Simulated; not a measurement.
The rutherfordium ion Rf+, configuration [Rn] 5f14 6d1 7s2 (the NIST ground configuration).

All-electron calculation, scalar-relativistic Kohn-Sham, r2SCAN, spin-polarised, spherical densities, finite nucleus; open shells are filled with parallel spins first (spin-orbit coupling, left out, can overturn this in heavy ions); meta-GGA in the generalised Kohn-Sham scheme; Fermi nuclear charge, rms radius 5.95 fm (estimated from 0.836 A^(1/3) + 0.57 fm). Program: a radial shooting solver on a logarithmic mesh with Libxc functionals.

Energy parts (eV):
total: -1046697.51
kinetic: 1309241.02
electron-nucleus: -2720832.88
Hartree: 381012.14
exchange-correlation: -16117.78

Orbitals (lengths in bohr, moments of r in powers of bohr):
orbital  occ.  eigenvalue (eV)   <1/r>      <r>       <r^4>
1s down     1        -157817.2   156.3  0.01124   9.869e-08
1s up       1        -157817.2   156.3  0.01124   9.869e-08
2s up       1        -31060.72   36.95  0.04711  0.00001262
2s down     1        -31060.69   36.95  0.04711  0.00001262
2p up       3        -24472.73   28.36  0.04576  0.00001339
2p down     3        -24472.71   28.36  0.04576  0.00001339
3s down     1        -8163.571   13.41   0.1221   0.0004442
3s up       1        -8163.567   13.41   0.1221   0.0004442
3p down     3        -6378.792   11.06   0.1294   0.0005949
3p up       3        -6378.789   11.06   0.1294   0.0005949
3d up       5        -5115.388   10.07   0.1187   0.0004709
3d down     5        -5115.380   10.07   0.1187   0.0004709
4s up       1        -2240.223   5.873   0.2614    0.008461
4s down     1        -2240.212   5.873   0.2614    0.008461
4p up       3        -1659.200   4.971   0.2872     0.01269
4p down     3        -1659.192   4.971   0.2872     0.01269
4d up       5        -1175.284   4.470   0.2967     0.01554
4d down     5        -1175.272   4.470   0.2967     0.01554
4f up       7        -699.5130   4.122   0.2851     0.01516
4f down     7        -699.5024   4.122   0.2851     0.01516
5s up       1        -537.9914   2.726   0.5272      0.1342
5s down     1        -537.9544   2.726   0.5272      0.1342
5p up       3        -350.7243   2.294   0.6008      0.2324
5p down     3        -350.7010   2.293   0.6009      0.2324
5d up       5        -181.3596   1.939   0.6887      0.4333
5d down     5        -181.3473   1.939   0.6886      0.4330
6s up       1         -87.3368   1.169    1.145       3.096
6s down     1         -87.1481   1.172    1.143       3.056
6p up       3         -43.0232  0.8902    1.455       8.638
6p down     3         -42.5026  0.8955    1.448       8.468
5f up       7         -26.4619   1.409   0.9394       2.280
5f down     7         -26.3486   1.413   0.9354       2.212
7s up       1         -12.8649  0.4152    3.019       154.0
7s down     1         -12.2590  0.4057    3.080       168.6
6d up       1          -9.6704  0.5283    2.422       85.52
6d down     0          -8.8333  0.5271    2.438       89.04

The highest occupied level is 6d up at -9.670 eV. The spin density at the nucleus is 11.14 e/bohr^3 (1s 0.24, 2s -1.50, 3s 0.91, 4s 1.24, 5s 0.74, 6s -31.74, 7s 41.25). Summed over all electrons, <r^2> = 71.53 bohr^2, which gives a Langevin (diamagnetic) susceptibility term of -56.7 x 10^-6 cm^3/mol. The electron density at the nucleus is 1.95e+07 e/bohr^3 (large components only). Spin moment in Bohr magnetons: 1. For comparison, the ionisation energy in NIST's Atomic Spectra Database is 14.35 eV (theoretical). In exact Kohn-Sham theory the highest level is minus the ionisation energy, but local and semilocal functionals leave it too shallow, through self-interaction and a potential that decays too fast; potentials with the right tail come closer. The density falls to 0.001 e/bohr^3 at r = 4.57 bohr.

Run time: the run behind this took 0.25 s of wall time on one thread (processor not recorded).
